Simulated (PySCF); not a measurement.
**From computed data to an observable: refractive index and permittivity of the vapour**

In(H)3(OMe2) (C2H9InO), SMILES COC.[InH3] (of its parts, which are bonded in the computed structure), neutral, multiplicity 1.

The structure is a stationary point at B3LYP-D3(BJ)/def2-SVP. The structure was generated by enumeration; whether it is a known compound was not checked. The def2 effective core potentials stand for the cores of In; spin–orbit coupling is left out.

CAM-B3LYP/def2-TZVP in PySCF gives a mean static polarisability of 70.4 bohr³ and a dipole moment of 3.85 D. Take an ideal gas at 298.15 K and 1 bar, whether or not the substance is that volatile.

Q: Work out n − 1 in the optical limit and the static ε − 1.

A: 
Polarisability volume α' = 70.4 × 0.148185 = 10.43 Å³. Number density N = p/kT = 2.43e-5 Å⁻³.
Dilute limit of Lorentz–Lorenz: n − 1 = 2π N α' = 0.0016.
Orientation term of Debye: μ²/(3kT) = 8.098 Å³ × μ²(D²) = 120.03 Å³.
ε − 1 = 4π N (α' + μ²/3kT) = 0.040. Orientation of the dipole supplies 92 % of the static response; it can't follow optical fields. Vibrational polarisation and dispersion are left out.
